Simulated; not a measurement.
Results at the PBE0-D4/def2-TZVP geometry: size of the dipole moment (ωB97M-V/def2-TZVPP) 1.95 D; LUMO energy (PBE/def2-TZVPP) -1.99 eV; HOMO energy (B3LYP/def2-TZVPP) -7.25 eV.

Each molecule was computed in one conformer, which needn't be the lowest.

Problem. Which molecule gave them?
A. `[SiH3]C/C=C/Cl`
B. `[BH2][Zn][CH2]C`
C. `B[CH]([AlH2])BN`
D. `B[CH2][Zn][CH3]`

Solution. D. The others give `[SiH3]C/C=C/Cl`: 1.74, -1.19, -6.77; `B[CH]([AlH2])BN`: 3.31, -1.85, -7.50; `[BH2][Zn][CH2]C`: 0.14, -3.34, -6.28.

B3LYP here is the variant with VWN-RPA as its local correlation; programs differ in this.

Wall times of runs on species here: PBE0-D4/def2-TZVP relaxation (4 runs), 17 to 58 s each. They ran on 4 threads of various AMD EPYC, Arm Neoverse and Intel Xeon processors. Shared hosts; development build.
